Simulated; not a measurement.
The radon ion Rn1.9+, configuration [Xe] 4f14 5d9.1 6s2 6p5 (fractional occupations, a model configuration). Calculated with a radial shooting solver on a logarithmic mesh with Libxc functionals: Dirac Kohn-Sham, PBE, spin-unpolarised, spherical densities, point nucleus; open shells are shared between the two j in proportion to 2j + 1.

Normalised radial functions P(r) = r R(r) (large component), r in bohr:

```
   r/bohr * 6s1/2, o 6p1/2 (the largest magnitude, 0.9, reaches the edge; | marks zero, & curves that meet)
 0.001435                             o *
  0.00167                             o *
 0.001944                             o *
 0.002245                             o *
 0.002614                             |o *
 0.003043                             |o *
 0.003514                             |o *
 0.004091                             |o *
 0.004763                             |o *
 0.005501                             |o *
 0.006404                             |o *
 0.007455                             | o*
 0.008679                             | o*
  0.01002                             | o*
  0.01167                             | *o
  0.01358                             |* o
  0.01569                             |* o
  0.01826                             *   o
  0.02126                            *|   o
  0.02455                          *  |   o
  0.02859                         *   |   o
  0.03328                         *   |   o
  0.03874                        *    |  o
  0.04474                        *    |  o
  0.05209                         *   |o
  0.06064                           * o
  0.07003                           o *
  0.08152                         o   |  *
  0.09491                        o    |    *
   0.1096                       o     |      *
   0.1276                        o    |      *
   0.1485                          o  |    *
   0.1729                             o*
   0.1997                          *  |   o
   0.2325                      *      |      o
   0.2707                   *         |       o
   0.3126                    *        |       o
   0.3639                         *   |   o
   0.4236                           o | *
   0.4893                      o      |        *
   0.5696                 o           |             *
   0.6631                o            |             *
   0.7719                   o         |        *
   0.8915                         o   |*
    1.038                   *         |    o
    1.208          *                  |            o
    1.395    *                        |                   o
    1.624  *                          |                       o
    1.891    *                        |                        o
    2.184         *                   |                     o
    2.542               *             |                 o
     2.96                    *        |            o
    3.446                        *    |       o
    3.979                           * |    o
    4.633                            *| o
    5.393                             *o
    6.229                             &
    7.251                             &
```

6s1/2: eigenvalue -41.442 eV, 5 radial nodes at r = 0.0173, 0.0703, 0.181, 0.402, 0.901 bohr, <r> = 1.78 bohr, 90 % of the charge inside 2.54 bohr. 6p1/2: eigenvalue -28.784 eV, 4 radial nodes at r = 0.0585, 0.172, 0.407, 0.958 bohr, <r> = 2.03 bohr, 90 % of the charge inside 2.93 bohr.

The run behind this took 0.1 s on one thread (processor not recorded).
